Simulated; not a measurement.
(1) Predict a relaxed structure of W(C2H4)(CO)5 (C7H4O5W), charge 0, singlet, at r2SCAN-D4/def2-SVP.

## Answers

(1) 
Cartesian coordinates in Å:
```
W -0.447 0.214 0.210
C 1.881 -0.227 -0.399
C 1.121 -1.213 -1.011
H 2.228 0.640 -0.969
H 2.417 -0.436 0.531
H 1.049 -2.211 -0.569
H 0.859 -1.135 -2.070
C -2.123 1.018 0.997
O -3.081 1.477 1.447
C -0.196 -0.997 1.861
O -0.054 -1.674 2.782
C -0.620 1.388 -1.477
O -0.715 2.043 -2.421
C -1.674 -1.211 -0.652
O -2.376 -1.992 -1.121
C 0.589 1.731 1.162
O 1.143 2.584 1.700
```
Point group C2v (tolerance 0.1 Å). The metal has 7 neighbours: C 2.45 Å, C 2.45 Å, C 2.02 Å, C 2.06 Å, C 2.06 Å, C 2.07 Å, C 2.07 Å. This is one stationary point.

In the def2 sets W takes a core potential; there is no spin–orbit coupling. The relaxation made no stability test and no search for a lower SCF solution.

The r2SCAN-D4/def2-SVP relaxation behind this (17 atoms in its input) took 19 s on one NVIDIA H100 GPU, with 2 threads of AMD EPYC 7R13. The host and GPU were shared with other jobs. The program was a development build.
